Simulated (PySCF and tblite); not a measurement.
Values are calculated unless marked as measured or tabulated.
3 regioisomers of C7H5BrF2:

| isomer | SMILES |
| --- | --- |
| A | [F:1][CH:2]([F:3])[c:4]1[cH:5][cH:6][cH:7][c:8]([Br:9])[cH:10]1 |
| B | [F:1][CH:2]([F:3])[c:4]1[cH:5][cH:6][cH:7][cH:8][c:9]1[Br:10] |
| C | [F:1][CH:2]([F:3])[c:4]1[cH:5][cH:6][c:7]([Br:8])[cH:9][cH:10]1 |

Each isomer is a Boltzmann average at 298.15 K over at most 6 conformers: GFN2-xTB geometries, energies PBE0/6-31G* (D3(BJ) added where defined), GFN2-xTB thermal terms. Programs: PySCF with density fitting and tblite.

Q: Rank the isomers by free energy at 298.15 K.

A: 
```json
{"isomer": "A", "ΔG (kcal/mol)": "0.0", "ΔE, lowest conformer": "0.1", "conformers": "3", "largest weight %": "80", "rms dipole (D)": "2.13"}
{"isomer": "C", "ΔG (kcal/mol)": "0.4", "ΔE, lowest conformer": "0.0", "conformers": "2", "largest weight %": "79", "rms dipole (D)": "1.27"}
{"isomer": "B", "ΔG (kcal/mol)": "2.7", "ΔE, lowest conformer": "2.2", "conformers": "1", "largest weight %": "100", "rms dipole (D)": "2.50"}
```

The search found a single conformer for at least one isomer; other rotamers may be missing.

The run behind this (15 atoms in its input) took 8.8 min of wall time on one thread of Arm Neoverse N1, with a peak memory of 1 GiB. The host was shared, so the time is rough.
